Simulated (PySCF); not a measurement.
C$_{4}$H$_{9}$O$_{2}$Si, charge +1, singlet, geometry from GFN2-xTB (a state made from the parent by changing its charge); M06/STO-3G (PySCF).

The PySCF input:
```python
from pyscf import gto, scf, dft

mol = gto.M(
    atom='''
C    -2.792680   -0.693663    0.054661
C    -1.545599   -1.155601    0.140065
Si   -0.018499   -0.110207    0.014905
O     1.476382   -0.573484    0.106171
C     2.341819   -1.682954    0.282629
O    -0.295175    1.409012   -0.206714
C     0.301709    2.684898   -0.382642
H    -3.018027    0.348966   -0.097010
H    -3.637019   -1.359571    0.137061
H    -1.387579   -2.218434    0.294294
H     2.177105   -2.136616    1.258993
H     3.361968   -1.305627    0.220860
H     2.175388   -2.420384   -0.501308
H     1.383756    2.635588   -0.285174
H     0.033358    3.047479   -1.374514
H    -0.111104    3.351189    0.374191
''',
    basis='sto-3g',
    charge=1,
    spin=0,
    verbose=5,
)

mf = dft.RKS(mol)
mf.xc = 'm06'
mf.kernel()
```

It wrote (shortened):

```
PySCF version 2.14.0

[INPUT] verbose = 5
[INPUT] max_memory = 4000
[INPUT] num. atoms = 16
[INPUT] num. electrons = 62
[INPUT] charge = 1
[INPUT] spin (= nelec alpha-beta = 2S) = 0
[INPUT] symmetry False subgroup None
[INPUT] Mole.unit = angstrom
[INPUT] Symbol           X                Y                Z      unit          X                Y                Z       unit  Magmom
[...]
[INPUT] ---------------- BASIS SET ----------------
[INPUT] l, kappa, [nprim/nctr], expnt,             c_1 c_2 ...
[INPUT] C
[...]
                                13.045096         0.53532814
                                3.5305122         0.44463454
[...]
                                0.6834831         0.39951283
                                0.2222899         0.70011547
[...]
                                0.6834831         0.60768372
                                0.2222899         0.39195739
[INPUT] Si
[...]
                                74.28083305       0.5353281423
                                20.10329229       0.4446345422
[...]
                                5.389706871       0.3995128261
                                1.752899952       0.7001154689
[...]
                                0.4125648801      0.2255954336
                                0.1614750979      0.900398426
[...]
                                5.389706871       0.6076837186
                                1.752899952       0.3919573931
[...]
                                0.4125648801      0.5951670053
                                0.1614750979      0.462001012
[INPUT] H
[...]
                                0.62391373        0.53532814
                                0.1688554         0.44463454
[INPUT] O
[...]
                                23.808861         0.53532814
                                6.4436083         0.44463454
[...]
                                1.1695961         0.39951283
                                0.380389          0.70011547
[...]
                                1.1695961         0.60768372
                                0.380389          0.39195739

nuclear repulsion = 371.65991567592
number of shells = 32
number of NR pGTOs = 144
number of NR cGTOs = 48
basis = sto-3g
ecp = {}

******** <class 'pyscf.dft.rks.RKS'> ********
method = RKS
initial guess = minao
damping factor = 0
level_shift factor = 0
DIIS = <class 'pyscf.scf.diis.CDIIS'>
diis_start_cycle = 1
diis_space = 8
diis_damp = 0
SCF conv_tol = 1e-09
SCF conv_tol_grad = None
SCF max_cycles = 50
direct_scf = True
direct_scf_tol = 1e-13
XC library pyscf.dft.libxc version 7.1.2
    S. Lehtola, C. Steigemann, M. J. T. Oliveira, and M. A. L. Marques,  SoftwareX 7, 1–5 (2018)
XC functionals = m06
    Y. Zhao and D. G. Truhlar,  Theor. Chem. Acc. 120, 215 (2008)
    Y. Zhao and D. G. Truhlar,  Theor. Chem. Acc. 120, 215 (2008)
radial grids:
    Treutler-Ahlrichs [JCP 102, 346 (1995); DOI:10.1063/1.469408] (M4) radial grids

becke partition: Becke, JCP 88, 2547 (1988); DOI:10.1063/1.454033
pruning grids: <function nwchem_prune>
grids dens level: 3
symmetrized grids: False
atomic radii adjust function: <function treutler_atomic_radii_adjust>
small_rho_cutoff = 0
Set gradient conv threshold to 3.16228e-05
Initial guess from minao.
atom C rad-grids = 75, ang-grids = [ 50  50  50  50  50  50  50  50  50  50  50  50  50  50  50  50  50  50
  50  50  50  50  86  86  86  86  86  86  86  86  86  86 266 266 266 266
 266 266 302 302 302 302 302 302 302 302 302 302 302 302 302 302 302 302
 302 302 302 302 266 266 266 266 266 266 266 266 266 266 266 266 266 266
 266 266 266]
atom Si rad-grids = 80, ang-grids = [ 50  50  50  50  50  50  50  50  50  50  50  50  50  50  50  50  50  50
  50  50  50  50  50  86  86  86  86  86  86  86  86  86  86  86  86  86
 350 350 350 350 350 350 350 350 434 434 434 434 434 434 434 434 434 434
 434 434 434 434 434 434 434 434 350 350 350 350 350 350 350 350 350 350
 350 350 350 350 350 350 350 350]
atom O rad-grids = 75, ang-grids = [ 50  50  50  50  50  50  50  50  50  50  50  50  50  50  50  50  50  50
  50  50  50  50  50  86  86  86  86  86  86  86  86  86 266 266 266 266
 266 266 266 302 302 302 302 302 302 302 302 302 302 302 302 302 302 302
 302 302 302 302 302 266 266 266 266 266 266 266 266 266 266 266 266 266
 266 266 266]
atom H rad-grids = 50, ang-grids = [ 50  50  50  50  50  50  50  50  50  50  50  50  50  50  50  86  86  86
  86 266 266 266 266 266 302 302 302 302 302 302 302 302 302 302 302 302
 302 266 266 266 266 266 266 266 266 266 266 266 266 266]
tot_boxes 4680, boxes in each direction [18 16 11]
Padding 0 grids
tot grids = 192088
nelec by numeric integration = 62.43300615238863
E1 = -1544.0573436180662  E2 = 581.4479281055641  Ecoul = 644.3566984653243  Exc = -62.908770359760155
init E= -590.949499836582
cond(S) = 11.993553303575426
[...]
  mo_energy =
[-6.55348259e+01 -1.93860913e+01 -1.93829219e+01 -1.01823248e+01
 -1.01793768e+01 -1.01757682e+01 -1.01690634e+01 -5.18263590e+00
 -3.47504192e+00 -3.47253861e+00 -3.46483550e+00 -1.28476579e+00
 -1.25419461e+00 -9.56500632e-01 -8.69658915e-01 -8.44939951e-01
 -6.90045753e-01 -6.35017351e-01 -5.97190220e-01 -5.60476680e-01
 -5.54880825e-01 -5.36462596e-01 -5.35671872e-01 -5.19751198e-01
 -4.68109987e-01 -4.03779795e-01 -4.02525154e-01 -3.98790513e-01
 -3.79616112e-01 -3.64449178e-01 -3.32292851e-01 -8.06629012e-02
 -2.25110731e-02  3.18336284e-02  1.21856346e-01  1.69950272e-01
  2.61696433e-01  3.06766982e-01  3.24956208e-01  3.46546778e-01
  3.46939292e-01  3.52752632e-01  3.58148154e-01  3.58758103e-01
  3.76111667e-01  3.87727009e-01  5.11957582e-01  5.47833719e-01]
nelec by numeric integration = 61.99998916074025
E1 = -1539.4149463878382  E2 = 577.998502711353  Ecoul = 641.0213939851451  Exc = -63.02289127379214
cycle= 1 E= -589.756528000565  delta_E= 1.19  |g|= 0.678  |ddm|= 5.03
[...]
  mo_energy =
[-6.61211685e+01 -1.88695713e+01 -1.88597519e+01 -1.03579879e+01
 -1.03393412e+01 -1.02625901e+01 -1.02446928e+01 -5.65636378e+00
[...]
 -7.43861779e-01 -6.89551214e-01 -6.53923769e-01 -6.25694666e-01
 -6.13824392e-01 -6.03627823e-01 -5.99644760e-01 -5.95829202e-01
 -5.70917618e-01 -5.04767923e-01 -4.85556017e-01 -4.23916724e-01
 -4.20312374e-01 -4.15191480e-01 -4.03344420e-01 -1.48218005e-01
 -8.04759068e-02 -3.44804988e-02  7.09723037e-02  1.09077971e-01
  2.12820855e-01  2.41879501e-01  2.54782005e-01  2.65281184e-01
  2.68868578e-01  2.69711478e-01  2.83193621e-01  2.88086165e-01
  3.12704963e-01  3.26280830e-01  4.42808743e-01  5.04656718e-01]
nelec by numeric integration = 61.99998901863613
E1 = -1538.4090088599166  E2 = 576.8197785999997  Ecoul = 639.4744392833584  Exc = -62.65466068335869
cycle= 6 E= -589.929314583997  delta_E= -9.86e-05  |g|= 0.00282  |ddm|= 0.0267
[...]
  mo_energy =
[-6.58745077e+01 -1.92072794e+01 -1.92023235e+01 -1.03349167e+01
 -1.03327020e+01 -1.02710571e+01 -1.02473554e+01 -5.47385706e+00
 -3.77004689e+00 -3.76707496e+00 -3.76583878e+00 -1.21187545e+00
 -1.18946982e+00 -9.23015333e-01 -8.79541080e-01 -8.56581239e-01
 -7.43808305e-01 -6.89633286e-01 -6.53937429e-01 -6.25768517e-01
 -6.13818071e-01 -6.03831018e-01 -5.99565307e-01 -5.96001784e-01
 -5.70878247e-01 -5.04708058e-01 -4.85621652e-01 -4.24532813e-01
 -4.20296838e-01 -4.14804743e-01 -4.03476526e-01 -1.48199939e-01
 -8.05299989e-02 -3.44920458e-02  7.08034554e-02  1.09162745e-01
  2.12641335e-01  2.41796656e-01  2.54807159e-01  2.65056768e-01
  2.68884541e-01  2.69821082e-01  2.83081079e-01  2.88055358e-01
  3.12557402e-01  3.26325505e-01  4.42866149e-01  5.04686552e-01]
nelec by numeric integration = 61.999989013299604
E1 = -1538.4129543418503  E2 = 576.8237221536963  Ecoul = 639.4786550599214  Exc = -62.65493290622511
cycle= 7 E= -589.929316512234  delta_E= -1.93e-06  |g|= 0.00148  |ddm|= 0.00581
[...]
  mo_energy =
[-6.58744974e+01 -1.92069162e+01 -1.92027000e+01 -1.03350034e+01
 -1.03326544e+01 -1.02713601e+01 -1.02472016e+01 -5.47378294e+00
 -3.76997906e+00 -3.76700136e+00 -3.76576047e+00 -1.21185617e+00
 -1.18948569e+00 -9.22986499e-01 -8.79557281e-01 -8.56586386e-01
 -7.43764053e-01 -6.89623055e-01 -6.53962422e-01 -6.25739492e-01
 -6.13860184e-01 -6.03831796e-01 -5.99622377e-01 -5.96009283e-01
 -5.70870926e-01 -5.04672654e-01 -4.85596567e-01 -4.24387843e-01
 -4.20297076e-01 -4.14952570e-01 -4.03485692e-01 -1.48184890e-01
 -8.04592065e-02 -3.44591801e-02  7.08670084e-02  1.09153985e-01
  2.12716725e-01  2.41810114e-01  2.54761261e-01  2.65026548e-01
  2.68814581e-01  2.69777953e-01  2.83040911e-01  2.88011354e-01
  3.12554930e-01  3.26285745e-01  4.42898628e-01  5.04704263e-01]
nelec by numeric integration = 61.99998901452702
E1 = -1538.4117995652432  E2 = 576.8225666873753  Ecoul = 639.4776223053832  Exc = -62.65505561800781
cycle= 8 E= -589.929317201947  delta_E= -6.9e-07  |g|= 8.96e-05  |ddm|= 0.00204
[...]
  mo_energy =
[-6.58745322e+01 -1.92069090e+01 -1.92026902e+01 -1.03349441e+01
 -1.03326114e+01 -1.02713572e+01 -1.02471884e+01 -5.47381717e+00
 -3.77001365e+00 -3.76703518e+00 -3.76579471e+00 -1.21185253e+00
 -1.18947938e+00 -9.22984839e-01 -8.79545706e-01 -8.56572650e-01
 -7.43765874e-01 -6.89613796e-01 -6.53952862e-01 -6.25736285e-01
 -6.13846587e-01 -6.03817513e-01 -5.99609623e-01 -5.95995339e-01
 -5.70870216e-01 -5.04675776e-01 -4.85594463e-01 -4.24384123e-01
 -4.20294276e-01 -4.14946398e-01 -4.03481445e-01 -1.48193734e-01
 -8.04623261e-02 -3.44620021e-02  7.08712236e-02  1.09160346e-01
  2.12721352e-01  2.41817536e-01  2.54774620e-01  2.65041368e-01
  2.68830426e-01  2.69783874e-01  2.83056719e-01  2.88019772e-01
  3.12563939e-01  3.26292668e-01  4.42896074e-01  5.04706935e-01]
nelec by numeric integration = 61.999989014812876
E1 = -1538.411664894827  E2 = 576.8224320144  Ecoul = 639.4774551119067  Exc = -62.655023097506756
cycle= 9 E= -589.929317204507  delta_E= -2.56e-09  |g|= 3.36e-05  |ddm|= 0.000161
[...]
  mo_energy =
[-6.58745205e+01 -1.92068981e+01 -1.92026818e+01 -1.03349597e+01
 -1.03326205e+01 -1.02713684e+01 -1.02471924e+01 -5.47381022e+00
 -3.77000675e+00 -3.76702805e+00 -3.76578746e+00 -1.21184866e+00
 -1.18947589e+00 -9.22988834e-01 -8.79546377e-01 -8.56572916e-01
 -7.43769059e-01 -6.89613950e-01 -6.53952536e-01 -6.25738116e-01
 -6.13847461e-01 -6.03818205e-01 -5.99612038e-01 -5.95996099e-01
 -5.70874485e-01 -5.04678563e-01 -4.85592366e-01 -4.24379805e-01
 -4.20297130e-01 -4.14944145e-01 -4.03477829e-01 -1.48194292e-01
 -8.04608897e-02 -3.44646706e-02  7.08719836e-02  1.09159750e-01
  2.12720086e-01  2.41817096e-01  2.54772944e-01  2.65040843e-01
  2.68827826e-01  2.69779838e-01  2.83056379e-01  2.88018208e-01
  3.12563687e-01  3.26292641e-01  4.42891806e-01  5.04702129e-01]
nelec by numeric integration = 61.999989014742006
E1 = -1538.4116514225918  E2 = 576.8224185418024  Ecoul = 639.4774402969581  Exc = -62.65502175515561
cycle= 10 E= -589.929317204869  delta_E= -3.62e-10  |g|= 2.68e-06  |ddm|= 4.81e-05
[...]
  mo_energy =
[-6.58745200e+01 -1.92068990e+01 -1.92026804e+01 -1.03349588e+01
 -1.03326201e+01 -1.02713695e+01 -1.02471906e+01 -5.47380950e+00
 -3.77000604e+00 -3.76702734e+00 -3.76578677e+00 -1.21184818e+00
 -1.18947532e+00 -9.22988598e-01 -8.79546077e-01 -8.56572676e-01
 -7.43768849e-01 -6.89613720e-01 -6.53952122e-01 -6.25738049e-01
 -6.13847080e-01 -6.03817994e-01 -5.99611922e-01 -5.95996118e-01
 -5.70874336e-01 -5.04678375e-01 -4.85592085e-01 -4.24379918e-01
 -4.20296844e-01 -4.14943395e-01 -4.03477475e-01 -1.48193881e-01
 -8.04601507e-02 -3.44642665e-02  7.08724052e-02  1.09160459e-01
  2.12720278e-01  2.41817229e-01  2.54772719e-01  2.65041176e-01
  2.68828353e-01  2.69779632e-01  2.83056348e-01  2.88017771e-01
  3.12563912e-01  3.26292770e-01  4.42891894e-01  5.04702395e-01]
nelec by numeric integration = 61.99998901473804
E1 = -1538.4116348125149  E2 = 576.82240193173  Ecoul = 639.477423097846  Exc = -62.65502116611599
Extra cycle  E= -589.929317204864  delta_E= 4.55e-12  |g|= 3.85e-06  |ddm|= 8.76e-06
converged SCF energy = -589.929317204864
```
